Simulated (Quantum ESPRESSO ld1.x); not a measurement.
Question: These are the eigenvalues of the occupied orbitals of an atom or ion with whole-number occupations (eV). Calculated with ld1.x of Quantum ESPRESSO 7.5: scalar-relativistic Kohn-Sham, Slater X-alpha with alpha = 1, spin-unpolarised, spherical densities, point nucleus.

1s: -129468
2s: -24709.0
2p: -20209.4
3s: -6361.29
3p: -5123.89
3d: -4128.05
4s: -1684.06
4p: -1279.39
4d: -899.001
4f: -504.436
5s: -395.984
5p: -267.409
5d: -139.270
6s: -71.9899
6p: -41.4102
5f: -22.7061

Which element is it, and in what charge state? The configuration may be excited.

Answer: Z = 96, curium, charge +2: Cm2+ in [Rn] 5f8. The list shows which subshells hold electrons but not how many an open one holds; the 1s level, -4757.9 hartree, gives Z - s = 97.5 by -(Z - s)^2/2, which with screening and relativity narrows Z to a few neighbours, and the depths of the outer levels then fix element, charge and occupations together.

The calculation behind this took 0.74 s of wall time on one thread (processor not recorded).
